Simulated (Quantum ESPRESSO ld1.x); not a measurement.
The run below uses ld1.x (Quantum ESPRESSO 7.5).

```
 &input
    atom='Pb',
    iswitch=1,
    rel=1,
    lsd=1,
    dft='SLA-NOC',
    config='[Xe] 4f14 5d10 6s1 6p1 6d1',
    verbosity='high',
    prefix='ld1',
    max_out_wfc=37,
    file_charge='ld1.rho',
 /
```

Standard output:

```
     Program LD1 v.7.5 starts

     --------------------------- All-electron run ----------------------------

     scalar relativistic calculation

     atomic number is 82.00
     dft =SLA-NOC   lsd =1 sic =0 latt =0  beta=0.20 tr2=1.0E-14
     Exchange-correlation= SLA-NOC
                           (   1   0   0   0   0   0   0)
     mesh =2127 r(mesh) =  99.61181 a.u. xmin = -8.00 dx = 0.00800
     1 Ry =  13.60569312 eV, c = 137.03599908

     n l     nl                  e(Ry)          e(Ha)          e(eV)
     1 0     1S 1( 1.00)   -6473.686567967   -3236.843283984 -88078.9928182
     2 0     2S 1( 1.00)   -1158.603160840    -579.301580420 -15763.5990577
     2 1     2P 1( 3.00)    -994.145664851    -497.072832426 -13526.0408355
     3 0     3S 1( 1.00)    -278.693492443    -139.346746222  -3791.8181336
     3 1     3P 1( 3.00)    -231.554547601    -115.777273800  -3150.4601159
     4 0     4S 1( 1.00)     -63.655479351     -31.827739676   -866.0769177
     4 1     4P 1( 3.00)     -48.207335022     -24.103667511   -655.8942066
     3 2     3D 1( 5.00)    -183.435951590     -91.717975795  -2495.7732651
     5 0     5S 1( 1.00)     -11.425861936      -5.712930968   -155.4567712
     5 1     5P 1( 3.00)      -7.133265547      -3.566632774    -97.0530220
     4 2     4D 1( 5.00)     -30.335504293     -15.167752146   -412.7355621
     4 3     4F 1( 7.00)     -10.589716637      -5.294858319   -144.0804348
     5 2     5D 1( 5.00)      -2.386745957      -1.193372979    -32.4733331
     6 0     6S 1( 1.00)      -1.680903778      -0.840451889    -22.8698610
     6 1     6P 1( 1.00)      -0.946630516      -0.473315258    -12.8795643
     6 2     6D 1( 1.00)      -0.327298540      -0.163649270     -4.4531235
     1 0     1S 2( 1.00)   -6473.683030452   -3236.841515226 -88078.9446879
     2 0     2S 2( 1.00)   -1158.601760362    -579.300880181 -15763.5800033
     2 1     2P 2( 3.00)    -994.143995353    -497.071997677 -13526.0181208
     3 0     3S 2( 1.00)    -278.691625392    -139.345812696  -3791.7927310
     3 1     3P 2( 3.00)    -231.552627334    -115.776313667  -3150.4339893
     4 0     4S 2( 1.00)     -63.652489797     -31.826244899   -866.0362427
     4 1     4P 2( 3.00)     -48.203966370     -24.101983185   -655.8483737
     3 2     3D 2( 5.00)    -183.434267628     -91.717133814  -2495.7503536
     5 0     5S 2( 1.00)     -11.417455333      -5.708727666   -155.3423935
     5 1     5P 2( 3.00)      -7.119950503      -3.559975252    -96.8718616
     4 2     4D 2( 5.00)     -30.331714112     -15.165857056   -412.6839941
     4 3     4F 2( 7.00)     -10.585545334      -5.292772667   -144.0236814
     5 2     5D 2( 5.00)      -2.340065430      -1.170032715    -31.8382121
     6 0     6S 2( 0.00)      -1.509884601      -0.754942300    -20.5430265
     6 1     6P 2( 0.00)      -0.730777257      -0.365388629     -9.9427311
     6 2     6D 2( 0.00)      -0.146493283      -0.073246641     -1.9931426

     final scf error:  1.8E-15 reached in  25 iterations

     Etot =  -41722.622784 Ry,  -20861.311392 Ha, -567665.201880 eV
     Total magnetization:    3.00 Bohr mag.

     Ekin =   47176.997800 Ry,   23588.498900 Ha,  641875.754531 eV
     Encl = -104163.126278 Ry,  -52081.563139 Ha,-1417211.530876 eV
     Eh   =   15995.984488 Ry,    7997.992244 Ha,  217636.456148 eV
     Exc  =    -732.478793 Ry,    -366.239397 Ha,   -9965.881683 eV

     normalization and overlap integrals

     s(1S/1S) =  1.000000  <r> =   0.0161  <r2> =    0.0004  r(max) =   0.0098
     s(1S/2S) = -0.040809
     s(1S/3S) = -0.017898
     s(1S/4S) = -0.008913
     s(1S/5S) = -0.004112
     s(1S/6S) = -0.001479
     s(2S/2S) =  1.000000  <r> =   0.0676  <r2> =    0.0054  r(max) =   0.0571
     s(2S/3S) = -0.011573
     s(2S/4S) = -0.005489
     s(2S/5S) = -0.002505
     s(2S/6S) = -0.000900
     s(2P/2P) =  1.000000  <r> =   0.0615  <r2> =    0.0046  r(max) =   0.0475
     s(2P/3P) = -0.008985
     s(2P/4P) = -0.004041
     s(2P/5P) = -0.001712
     s(2P/6P) = -0.000525
     s(3S/3S) =  1.000000  <r> =   0.1747  <r2> =    0.0349  r(max) =   0.1616
     s(3S/4S) = -0.004020
     s(3S/5S) = -0.001770
     s(3S/6S) = -0.000632
     s(3P/3P) =  1.000000  <r> =   0.1766  <r2> =    0.0362  r(max) =   0.1616
     s(3P/4P) = -0.003359
     s(3P/5P) = -0.001374
     s(3P/6P) = -0.000419
     s(4S/4S) =  1.000000  <r> =   0.3845  <r2> =    0.1668  r(max) =   0.3625
     s(4S/5S) = -0.001257
     s(4S/6S) = -0.000440
     s(4P/4P) =  1.000000  <r> =   0.4103  <r2> =    0.1913  r(max) =   0.3834
     s(4P/5P) = -0.000992
     s(4P/6P) = -0.000298
     s(3D/3D) =  1.000000  <r> =   0.1600  <r2> =    0.0299  r(max) =   0.1312
     s(3D/4D) = -0.002459
     s(3D/5D) = -0.000785
     s(3D/6D) = -0.000175
     s(5S/5S) =  1.000000  <r> =   0.8529  <r2> =    0.8153  r(max) =   0.7876
     s(5S/6S) = -0.000265
     s(5P/5P) =  1.000000  <r> =   0.9773  <r2> =    1.0780  r(max) =   0.8810
     s(5P/6P) = -0.000171
     s(4D/4D) =  1.000000  <r> =   0.4313  <r2> =    0.2147  r(max) =   0.3896
     s(4D/5D) = -0.000624
     s(4D/6D) = -0.000138
     s(4F/4F) =  1.000000  <r> =   0.4541  <r2> =    0.2470  r(max) =   0.3483
     s(5D/5D) =  1.000000  <r> =   1.3019  <r2> =    1.9698  r(max) =   1.0760
     s(5D/6D) = -0.000068
     s(6S/6S) =  1.000000  <r> =   2.1977  <r2> =    5.4290  r(max) =   1.9295
     s(6P/6P) =  1.000000  <r> =   2.8456  <r2> =    9.1632  r(max) =   2.4334
     s(6D/6D) =  1.000000  <r> =   4.9898  <r2> =   28.3813  r(max) =   4.2261
     s(1S/1S) =  1.000000  <r> =   0.0161  <r2> =    0.0004  r(max) =   0.0098
     s(1S/2S) = -0.040809
     s(1S/3S) = -0.017898
     s(1S/4S) = -0.008913
     s(1S/5S) = -0.004113
     s(1S/6S) = -0.001541
     s(2S/2S) =  1.000000  <r> =   0.0676  <r2> =    0.0054  r(max) =   0.0571
     s(2S/3S) = -0.011573
     s(2S/4S) = -0.005489
     s(2S/5S) = -0.002506
     s(2S/6S) = -0.000937
     s(2P/2P) =  1.000000  <r> =   0.0615  <r2> =    0.0046  r(max) =   0.0475
     s(2P/3P) = -0.008985
     s(2P/4P) = -0.004041
     s(2P/5P) = -0.001714
     s(2P/6P) = -0.000548
     s(3S/3S) =  1.000000  <r> =   0.1747  <r2> =    0.0349  r(max) =   0.1616
     s(3S/4S) = -0.004020
     s(3S/5S) = -0.001771
     s(3S/6S) = -0.000658
     s(3P/3P) =  1.000000  <r> =   0.1766  <r2> =    0.0362  r(max) =   0.1616
     s(3P/4P) = -0.003359
     s(3P/5P) = -0.001376
     s(3P/6P) = -0.000437
     s(4S/4S) =  1.000000  <r> =   0.3845  <r2> =    0.1668  r(max) =   0.3625
     s(4S/5S) = -0.001257
     s(4S/6S) = -0.000458
     s(4P/4P) =  1.000000  <r> =   0.4103  <r2> =    0.1913  r(max) =   0.3834
     s(4P/5P) = -0.000993
     s(4P/6P) = -0.000311
     s(3D/3D) =  1.000000  <r> =   0.1600  <r2> =    0.0299  r(max) =   0.1312
     s(3D/4D) = -0.002460
     s(3D/5D) = -0.000797
     s(3D/6D) = -0.000117
     s(5S/5S) =  1.000000  <r> =   0.8525  <r2> =    0.8143  r(max) =   0.7876
     s(5S/6S) = -0.000276
     s(5P/5P) =  1.000000  <r> =   0.9752  <r2> =    1.0727  r(max) =   0.8810
     s(5P/6P) = -0.000178
     s(4D/4D) =  1.000000  <r> =   0.4313  <r2> =    0.2147  r(max) =   0.3896
     s(4D/5D) = -0.000633
     s(4D/6D) = -0.000092
     s(4F/4F) =  1.000000  <r> =   0.4540  <r2> =    0.2469  r(max) =   0.3483
     s(5D/5D) =  1.000000  <r> =   1.2808  <r2> =    1.8974  r(max) =   1.0675
     s(5D/6D) = -0.000046
     s(6S/6S) =  1.000000  <r> =   2.1447  <r2> =    5.1714  r(max) =   1.8989
     s(6P/6P) =  1.000000  <r> =   2.7991  <r2> =    8.9227  r(max) =   2.3757
     s(6D/6D) =  1.000000  <r> =   6.9259  <r2> =   57.5686  r(max) =   5.1618

     ------------------------ End of All-electron run ------------------------
```

Run on one thread of a shared host, so times are rough (Intel(R) Xeon(R) Processor @ 2.60GHz): 0.87 s of CPU time, 1.1 s wall, 25 iterations on 2127 mesh points.
